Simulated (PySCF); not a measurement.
AlCl2FH2O, neutral, multiplicity 1.

```xyz
7

Al     0.2571    -0.0860    -0.0809
F      1.7296    -0.8687    -0.2431
Cl    -0.1477     0.7975     1.8064
Cl    -0.5505     0.8054    -1.8033
O     -0.7270    -1.7563     0.2350
H     -1.1144    -1.7580     1.1278
H     -0.1085    -2.5056     0.1790
```
Charge 0, spin multiplicity 1.

The structure is a stationary point at B3LYP-D3(BJ)/def2-SVP. The structure was generated by enumeration; whether it is a known compound was not checked.

Level of theory: PBE/pcSseg-1 (PySCF). Non-relativistic, no solvent.

Computed absolute GIAO shielding of each atom: isotropic value and principal components (ppm):
```
atom  σ(iso)    σ11    σ22     σ33   span
----  ------  -----  -----  ------  -----
Al1    461.4  388.9  477.1   518.3  129.4
F2     322.1  272.0  288.4   406.0  134.0
Cl3    960.2  894.6  896.9  1089.1  194.5
Cl4    964.3  893.7  915.7  1083.7  190.0
O5     274.7  232.2  291.7   300.1   67.9
H6      28.1   19.8   25.3    39.2   19.4
H7      27.9   20.1   23.6    39.9   19.8
```
